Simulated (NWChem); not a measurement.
# B$_{2}$H$_{6}$; SMILES of its parts B.B

```xyz
8

B      0.0000     0.8812     0.0000
B      0.0000    -0.8812     0.0000
H      0.0000     0.0000     0.9937
H      1.0513     1.4670     0.0000
H     -1.0513     1.4670     0.0000
H      0.0000     0.0000    -0.9937
H      1.0513    -1.4670     0.0000
H     -1.0513    -1.4670     0.0000
```
Atoms are numbered in this order, from 1.

All runs: NWChem. All runs use the structure optimised with PBE0/def2-SVP. Level: PBE0/aug-cc-pVDZ; rows give the wavelength of the field.

| field | isotropic polarisability (bohr³) | anisotropy (bohr³) |
|---|---|---|
| static | 34.6 | 10.6 |
| 1065 nm | 34.9 | 10.7 |
| 589 nm | … | 11.1 |
| 400 nm | 36.7 | 11.8 |

### Question
Complete the blanks.

### Answer

- 589 nm, isotropic polarisability (bohr³): 35.5
